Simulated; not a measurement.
Input (r2SCAN/def2-TZVPD):

Input:
```yaml
crystal:
  periodic: [false, false, false]
  atoms:
    - {symbol: C, position_ang: [-4.02398704, 0.69800564, -0.42314048]}
    - {symbol: C, position_ang: [-2.63203281, 0.91684219, 0.16232699]}
    - {symbol: C, position_ang: [-1.61611800, -0.12222477, -0.30637080]}
    - {symbol: C, position_ang: [-0.22191516, 0.08963301, 0.28131785]}
    - {symbol: C, position_ang: [0.77841181, -0.95448278, -0.19964380]}
    - {symbol: S, position_ang: [2.45132780, -0.80504277, 0.50000519]}
    - {symbol: C, position_ang: [3.01480643, 0.71624216, -0.30868972]}
    - {symbol: H, position_ang: [-4.72891528, 1.45378513, -0.07215170]}
    - {symbol: H, position_ang: [-4.00285433, 0.74366553, -1.51471211]}
    - {symbol: H, position_ang: [-4.41860925, -0.28138080, -0.14202533]}
    - {symbol: H, position_ang: [-2.27375268, 1.91591259, -0.10643952]}
    - {symbol: H, position_ang: [-2.68631201, 0.89773285, 1.25550698]}
    - {symbol: H, position_ang: [-1.55818347, -0.10213366, -1.40050183]}
    - {symbol: H, position_ang: [-1.97423499, -1.12308176, -0.04005610]}
    - {symbol: H, position_ang: [0.13134900, 1.08951753, 0.01401768]}
    - {symbol: H, position_ang: [-0.26881837, 0.06028162, 1.37316365]}
    - {symbol: H, position_ang: [0.85646068, -0.94592958, -1.29003584]}
    - {symbol: H, position_ang: [0.44900146, -1.95493648, 0.08902801]}
    - {symbol: H, position_ang: [4.05653531, 0.85616615, -0.02350050]}
    - {symbol: H, position_ang: [2.44455942, 1.58523999, 0.01659462]}
    - {symbol: H, position_ang: [2.95753819, 0.62175231, -1.39377119]}
basis:
  gaussian:
    orbitals: def2-TZVPD
hamiltonian:
  xc: {name: r2SCAN}
total_charge: 1
magnetization: {spin_polarized: true, initial_magnetization: 1}
```

Output:

```
Functional definition: r2SCAN
integrals: 0.57 GiB planned
2051 factors; their error is unknown
0.55 GiB of the device are held for the grids
3.09 GiB of device memory are held for the factors and their scratch space
mean field: 4.00 GiB planned
mean field evaluation 1: about -17242.9819 eV, gradient 8.3e1 eV
mean field evaluation 2: about -17028.9653 eV, gradient 1.9e2 eV
mean field evaluation 4: about -17275.0739 eV, gradient 1.5e1 eV
mean field evaluation 8: about -17276.0777 eV, gradient 3.9e-1 eV
mean field evaluation 16: about -17275.9922 eV, gradient 1.6e-2 eV
mean field evaluation 32: about -17270.8278 eV, gradient 2.0e1 eV
mean field -17275.99217875 eV, -634.8810024811 hartree, gradient 3.4e-5 eV, S^2 0.756679; 6 other end points of the search recorded, 0 dependent functions left out
reference -17275.99220094 eV, -634.8810032963 hartree; 33, 32 occupied and 361, 362 virtual orbitals, 2051 factors
Total energy: -17275.99220094 eV, -634.8810032963 hartree
```

This state (charge 1, doublet) is run at the relaxed geometry of the species with charge 0 and multiplicity 1.
